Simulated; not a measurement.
The numbers below are computed, except where a source is named.
The astatine ion At29+, 56 electrons, occupied as [Kr] 4d10 4f10.

Code: a radial shooting solver on a logarithmic mesh with Libxc functionals. Model: scalar-relativistic Kohn-Sham, SCAN, spin-polarised, spherical densities, finite nucleus; open shells are filled with parallel spins first (spin-orbit coupling, left out, can overturn this in heavy ions); meta-GGA in the generalised Kohn-Sham scheme; Fermi nuclear charge, rms radius 5.5391 fm.

Energy parts (hartree):
| part | energy |
|---|---|
| total | -22464.3861 |
| kinetic | 25697.7062 |
| electron-nucleus | -54378.0133 |
| Hartree | 6593.0706 |
| exchange-correlation | -377.1496 |

Orbitals (lengths in bohr, moments of r in powers of bohr; <r^-3> diverges for s and p1/2; r(max) is where P^2 peaks):
orbital  occ.  eigenvalue (hartree)    r(max)  <r^-3>  <1/r>
1s down     1             -3560.666  0.009300       -  107.2
1s up       1             -3560.666  0.009300       -  107.2
2s up       1             -674.1722   0.05428       -  25.24
2s down     1             -674.1599   0.05428       -  25.24
2p up       3             -578.4451   0.04554   34210  21.87
2p down     3             -578.4350   0.04554   34210  21.87
3s up       1             -189.9782    0.1530       -  9.365
3s down     1             -189.8030    0.1529       -  9.375
3p up       3             -162.6576    0.1539    8083  8.395
3p down     3             -162.4644    0.1538    8101  8.404
3d up       5             -136.0439    0.1257   955.8  7.846
3d down     5             -135.8810    0.1256   958.0  7.853
4s up       1             -68.70182    0.3399       -  4.139
4s down     1             -68.37885    0.3401       -  4.131
4p up       3             -59.44850    0.3580    2167  3.739
4p down     3             -59.14119    0.3582    2155  3.730
4d up       5             -49.20411    0.3595   238.1  3.421
4d down     5             -48.89297    0.3599   236.5  3.411
4f up       7             -38.27422    0.3114   54.08  3.129
4f down     3             -37.92126    0.3119   53.81  3.120

The highest occupied level is 4f down at -1031.9 eV. Spin moment in Bohr magnetons: 4. The spin density at the nucleus is -54.0 e/bohr^3 (1s 0.0, 2s -13.1, 3s -105.3, 4s 64.4). Summed over all electrons, <r^2> = 5.153 bohr^2, which gives a Langevin (diamagnetic) susceptibility term of -4.08 x 10^-6 cm^3/mol.

Cost: the run behind this needed 0.23 s of wall time on one thread (processor not recorded).
